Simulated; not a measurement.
## Molecular dynamics of CH6BFOSi2

Input:

```yaml
crystal:
  periodic: [false, false, false]
  atoms:
    - { symbol: F, position_ang: [-0.11758, -3.025128, 0.851136] }
    - { symbol: Si, position_ang: [0.919975, -1.768562, 0.581001] }
    - { symbol: B, position_ang: [0.015693, -0.115331, 0.049805] }
    - { symbol: C, position_ang: [0.611786, 1.312629, -0.307292] }
    - { symbol: O, position_ang: [-0.604745, 2.067731, -0.719059] }
    - { symbol: Si, position_ang: [-1.691528, 0.727287, -0.36819] }
    - { symbol: H, position_ang: [1.68884, -1.536432, 1.791992] }
    - { symbol: H, position_ang: [1.860944, -2.160546, -0.454757] }
    - { symbol: H, position_ang: [1.120444, 1.802332, 0.555377] }
    - { symbol: H, position_ang: [1.372515, 1.299949, -1.120442] }
    - { symbol: H, position_ang: [-2.467807, 0.311353, -1.522377] }
    - { symbol: H, position_ang: [-2.631437, 1.029619, 0.696805] }
magnetization:
  spin_polarized: true
basis:
  gaussian: { orbitals: STO-3G }
hamiltonian:
  xc: pbe0
  dispersion: d4
md:
  timestep: 0.5
  n_steps: 106
  ensemble: nvt_langevin
  temperature: 3000.0
  initial_velocities: maxwell_boltzmann
  seed: 423367
  friction: 0.001
```

Launched with:

```bash
$ dft run input.yaml --threads 1 --pin off --max-ram 2048MiB --backend cpu --events-out ev --progress --plain --runs-dir out
```

It starts from a relaxed structure.

Output, in part (step lines, the closing report, with atoms numbered from 0):

```
md step     0: t =     0.00 fs  T =  2750.0 K  F+E_penalty+E_count = -22045.41316747 eV  E_kin = 4.265580 eV  (26 SCF iters)
[... lines left out ...]
Total energy: -22043.72447702 eV, -810.0919327572 hartree
Atom 0 at    -0.544754    -3.042240     0.126750 Å, force    -0.067756    -0.699959    -0.648726 eV/Å
Atom 1 at     0.642857    -1.974286     0.505608 Å, force    -0.842574    -1.730242     2.973873 eV/Å
Atom 2 at     0.024271    -0.258068     0.163321 Å, force     1.206255     3.956103    -2.294907 eV/Å
Atom 3 at     0.931503     1.105719     0.026458 Å, force    -4.397680     0.835448    -3.687252 eV/Å
Atom 4 at    -0.243135     2.219857     0.071603 Å, force     2.177692    -1.372886     1.963015 eV/Å
Atom 5 at    -1.393769     0.972889    -0.389462 Å, force    -1.795368    -0.279695    -0.022371 eV/Å
Atom 6 at     0.656481    -2.061702     1.991778 Å, force     0.122512     0.283902    -0.543078 eV/Å
Atom 7 at     1.961071    -2.414563     0.214308 Å, force     0.680492    -0.050481    -0.825101 eV/Å
Atom 8 at     1.900190     1.212704     0.402931 Å, force     1.974786     0.949590     2.763605 eV/Å
Atom 9 at     1.215060     1.339054    -1.055570 Å, force    -0.375549    -1.522588     0.417686 eV/Å
Atom 10 at    -1.564808     1.359049    -1.800578 Å, force    -0.164740    -0.913661     0.222646 eV/Å
Atom 11 at    -2.796299     0.850415     0.187511 Å, force     1.481929     0.544467    -0.319390 eV/Å
Dipole moment:     0.128254    -0.149026    -0.105248 e Å
```

The steps, from the saved trajectory:

```json
{"time (fs)": "0", "T (K)": "2750", "potential energy less start (eV)": "0.000"}
{"time (fs)": "1.5", "T (K)": "2357", "potential energy less start (eV)": "0.639"}
{"time (fs)": "3", "T (K)": "1760", "potential energy less start (eV)": "1.611"}
{"time (fs)": "4.5", "T (K)": "1427", "potential energy less start (eV)": "2.049"}
{"time (fs)": "6", "T (K)": "1470", "potential energy less start (eV)": "2.031"}
{"time (fs)": "7.5", "T (K)": "1422", "potential energy less start (eV)": "2.161"}
{"time (fs)": "9", "T (K)": "1147", "potential energy less start (eV)": "2.620"}
{"time (fs)": "10.5", "T (K)": "1694", "potential energy less start (eV)": "1.822"}
{"time (fs)": "12", "T (K)": "1862", "potential energy less start (eV)": "1.520"}
{"time (fs)": "13.5", "T (K)": "1637", "potential energy less start (eV)": "1.842"}
{"time (fs)": "15", "T (K)": "1523", "potential energy less start (eV)": "2.118"}
{"time (fs)": "16.5", "T (K)": "1631", "potential energy less start (eV)": "1.934"}
{"time (fs)": "18", "T (K)": "2043", "potential energy less start (eV)": "1.390"}
{"time (fs)": "19.5", "T (K)": "1714", "potential energy less start (eV)": "1.801"}
{"time (fs)": "21", "T (K)": "1529", "potential energy less start (eV)": "2.100"}
{"time (fs)": "22.5", "T (K)": "1560", "potential energy less start (eV)": "1.985"}
{"time (fs)": "24", "T (K)": "1392", "potential energy less start (eV)": "2.305"}
{"time (fs)": "25.5", "T (K)": "1369", "potential energy less start (eV)": "2.306"}
{"time (fs)": "27", "T (K)": "1443", "potential energy less start (eV)": "2.147"}
{"time (fs)": "28.5", "T (K)": "1567", "potential energy less start (eV)": "1.839"}
{"time (fs)": "30", "T (K)": "1706", "potential energy less start (eV)": "1.665"}
{"time (fs)": "31.5", "T (K)": "1506", "potential energy less start (eV)": "1.968"}
{"time (fs)": "33", "T (K)": "1592", "potential energy less start (eV)": "1.855"}
{"time (fs)": "34.5", "T (K)": "1494", "potential energy less start (eV)": "1.900"}
{"time (fs)": "36", "T (K)": "1131", "potential energy less start (eV)": "2.352"}
{"time (fs)": "37.5", "T (K)": "1092", "potential energy less start (eV)": "2.452"}
{"time (fs)": "39", "T (K)": "1287", "potential energy less start (eV)": "2.171"}
{"time (fs)": "40.5", "T (K)": "1456", "potential energy less start (eV)": "1.879"}
{"time (fs)": "42", "T (K)": "1612", "potential energy less start (eV)": "1.683"}
{"time (fs)": "43.5", "T (K)": "1777", "potential energy less start (eV)": "1.385"}
{"time (fs)": "45", "T (K)": "1851", "potential energy less start (eV)": "1.310"}
{"time (fs)": "46.5", "T (K)": "1855", "potential energy less start (eV)": "1.322"}
{"time (fs)": "48", "T (K)": "1556", "potential energy less start (eV)": "1.628"}
{"time (fs)": "49.5", "T (K)": "1433", "potential energy less start (eV)": "1.847"}
{"time (fs)": "51", "T (K)": "1405", "potential energy less start (eV)": "1.785"}
{"time (fs)": "52.5", "T (K)": "1516", "potential energy less start (eV)": "1.701"}
```

The run went to its last step. The mean temperature of the second half is 50 % below the set value. A run of 0.053 ps of so small a system gives no equilibrium averages. Limits of this set-up: minimal basis.

The same pairs are bonded in the first frame and the last. Pairs count as bonded within 1.25 times the sum of covalent radii (0.12 Å more for H–H).

Last frame:

```xyz
12
Properties=species:S:1:pos:R:3
F -0.545 -3.042 0.127
Si 0.643 -1.974 0.506
B 0.024 -0.258 0.163
C 0.931 1.106 0.026
O -0.243 2.220 0.072
Si -1.394 0.973 -0.390
H 0.656 -2.062 1.992
H 1.961 -2.415 0.214
H 1.900 1.213 0.403
H 1.215 1.339 -1.056
H -1.565 1.359 -1.801
H -2.796 0.850 0.188
```

Run time: 6.4 min on 1 thread of AMD EPYC 7B13 (Zen 3), on a shared host, peak memory 0.19 GiB.
